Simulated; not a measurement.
Reactions of C₂H₈SSi (`CC[SiH2]S`).

Program: an electronic-structure code. Geometries: PBE0-D4/def2-TZVP. ΔE: electronic, gas phase. CBS: MP2 limit from def2 TZ/QZ plus the TZ coupled-cluster correction, frozen cores. This one scheme is used for every species, atoms too. Double bonds are as drawn, so ΔE can hold a change between cis and trans. DFT in def2-TZVPP. Open shells (•) are unrestricted, without spin–orbit coupling. Spin–orbit coupling would lower the free atoms: a little for C, S, Si. Elements past krypton have def2 core potentials. Bonds to Ge, Sb, Te are less sure, by a few kJ/mol each and by 10 to 20 or more in all where they break to atoms, as the def2 sets lack core-valence functions. Scalar relativity is left out up to krypton. One conformer a species, not always the lowest.

```
                                                                  reaction  ωB97M-V (kcal/mol)
                                   `CC[SiH2]S` + `BO` → `BO[SiH2]S` + `CC`               -22.5
                                      `CC[SiH2]S` → 2 C• + 8 H• + S• + Si•              1008.1
             `CC[SiH2]S` + `O[SiH2][SiH3]` → `[SiH3][SiH2]O[SiH2]S` + `CC`               -29.6
          `CC[SiH2]S` + `[OH][SbH][SiH3]` → `CC[O][SbH][SiH3]` + `[SiH3]S`                18.4
                               `CC[SiH2]S` + `CCCO` → `CCCOCC` + `[SiH3]S`                15.8
         `CC[SiH2]S` + `[GeH3][C]1=CC1` → `S[SiH2]C1=CC1` + `C[CH2][GeH3]`                -0.9
`CC[SiH2]S` + `[OH][Al]([F])[TeH]` → `CC[SiH2][TeH]` + `[OH][Al]([F])[SH]`                -0.3
                 `CC[SiH2]S` + `OC[SiH](O)F` → `O[SiH](F)[SiH2]S` + `CCCO`                 7.3
                         `CC[SiH2]S` + `N/C=C\F` → `CC[SiH2]N` + `F/C=C\S`                 1.5
                                             `CC[SiH2]S` → H₂S + `CC[SiH]`                69.5
```

Question: Give the CCSD(T)/CBS values in the same order. (Estimate.)

Answer: The calculation gave: -22.8, 1005.0, -29.9, 18.4, 16.2, -1.5, -0.5, 5.8, 1.1, 70.7 kcal/mol.

Largest T1 diagnostic: 0.014, for `[OH][SbH][SiH3]`.

Wall-clock times of runs on species here (3 to 18 atoms): PBE0-D4/def2-TZVPP single point (24 runs), 0.25 to 6 s each on 2 to 4 threads, plus one NVIDIA H100 GPU for 2 of the runs; wB97M-V/def2-TZVPP single point (24 runs), 0.7 to 21 s each on 2 to 4 threads, plus one NVIDIA H100 GPU for 2 of the runs; PBE0-D4/def2-TZVP relaxation (24 runs), 0.6 to 73 s each on 2 to 4 threads, plus one NVIDIA H100 GPU for 2 of the runs; PBE0-D4/def2-TZVP vibrational analysis (17 runs), 2.9 s to 2.6 min each on 2 to 4 threads. They ran on various AMD EPYC, Arm Neoverse and Intel Xeon processors (where recorded). Some hosts and some GPUs were shared, and the program was a development build.
